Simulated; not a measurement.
**Worked example: the barrier**

An elementary step of CH3Cl3FSi, doublet (SiHCl₃ ([Cl][SiH]([Cl])[Cl]) + CH₂F ([CH2][F]) → SiCl₃ ([Cl][Si]([Cl])[Cl]) + CH₃F ([CH3][F]); bonds formed: H1–C6; bonds broken: H1–Si2). “Start” is the structure reached by relaxing down from the saddle towards the reactants; PBE0-D4/def2-TZVP structures. The saddle:

H1  (-0.104, -0.169, -0.038)
Si2  (0.560, 1.143, -0.688)
Cl3  (0.178, 1.179, -2.695)
Cl4  (-0.224, 2.823, 0.164)
Cl5  (2.580, 1.127, -0.400)
C6  (-0.700, -1.398, 0.748)
F7  (-0.349, -1.157, 2.018)
H8  (-0.173, -2.245, 0.315)
H9  (-1.769, -1.304, 0.577)
(Å)

Basis: def2-TZVPP and def2-QZVPP; cores frozen in the correlated methods; orbitals are unrestricted.

Energies in eV:

| quantity | saddle | start |
| --- | --- | --- |
| Hartree–Fock, triple zeta (X = 3) | -49161.80204 | -49162.66888 |
| Hartree–Fock, quadruple zeta (X = 4) | -49163.26027 | -49164.12662 |
| MP2 correlation, X = 3 | -29.74954 | -29.38635 |
| MP2 correlation, X = 4 | -32.59998 | -32.22455 |
| CCSD(T) correlation, X = 3 | -32.85767 | -32.45730 |

**Question.** Work out the barrier at the basis limit: extrapolate Hartree–Fock as E(X) = E∞ + A exp(−7.88 √X) and the MP2 correlation as E(X) = E∞ + B X^−2.97 (the exponents that Neese and Valeev fitted for def2-TZVPP and QZVPP), then add CCSD(T) − MP2 in triple zeta.

**Answer.** Each step is linear, so take the differences first (saddle − start): Hartree–Fock 0.86684 (X = 3) and 0.86635 (X = 4); MP2 correlation -0.36319 and -0.37543; CCSD(T) correlation -0.40037.
Two points give E∞ = E(4) + w [E(4) − E(3)], with w = 1/(exp(7.88 (2 − √3)) − 1) = 0.1377 for Hartree–Fock and w = 1/((4/3)^2.97 − 1) = 0.7407 for the correlation.
Hartree–Fock: 0.86635 + 0.1377 × (-0.00049) = 0.8663 eV.
MP2 correlation: -0.37543 + 0.7407 × (-0.01224) = -0.3845 eV.
CCSD(T) − MP2: -0.40037 − (-0.36319) = -0.0372 eV.
Sum: 0.8663 + (-0.3845) + (-0.0372) = 0.4446 eV, or 10.25 kcal/mol. Plain CCSD(T) in triple zeta gives 0.4665 eV, so the larger basis shifts the result by -0.0219 eV.

No T1 diagnostic of these runs exceeds 0.013. ⟨S²⟩ of the unrestricted Hartree–Fock references: 0.75 to 0.78 (a pure state has 0.75).

Radical steps of this kind take place in plasma deposition and etching.

Labels in which every atom is bracketed show which atoms are joined, not bond orders.

For scale, one of the runs: CCSD(T)/def2-TZVPP, 272 basis functions, launched by `dft run in.yaml --threads 5 --pin off --events-out ev --progress --plain --max-ram 66560MiB --backend cuda --devices 0, --max-vram 37GiB`. The run took 45 s on 5 CPU threads of an AMD EPYC 7R13 and a share of one NVIDIA H100 (shared host), with 0.89 GiB of host memory at its peak.
